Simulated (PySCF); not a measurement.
Mg2O, SMILES [Mg][O][Mg] (connectivity only; charge and spin as stated), neutral, multiplicity 1. Heavy atoms are numbered as in [Mg:1][O:2][Mg:3].

Geometry optimised at PBE0-D3(BJ)/def2-TZVP.

These are PBE/def2-TZVPD (PySCF) values and carry that method's errors.

Mulliken values depend strongly on the basis, most of all with diffuse functions as here. ESP charges are fitted to the potential on shells at 1.4 to 2.0 van der Waals radii. Atomic charges (e), one atom of each kind:

```json
[
 {"atom": "Mg1", "Mulliken": "0.14", "ESP fit": "0.24", "IAO": "0.83", "meta-Löwdin": "0.78"},
 {"atom": "O2", "Mulliken": "-0.28", "ESP fit": "-0.48", "IAO": "-1.65", "meta-Löwdin": "-1.57"}
]
```
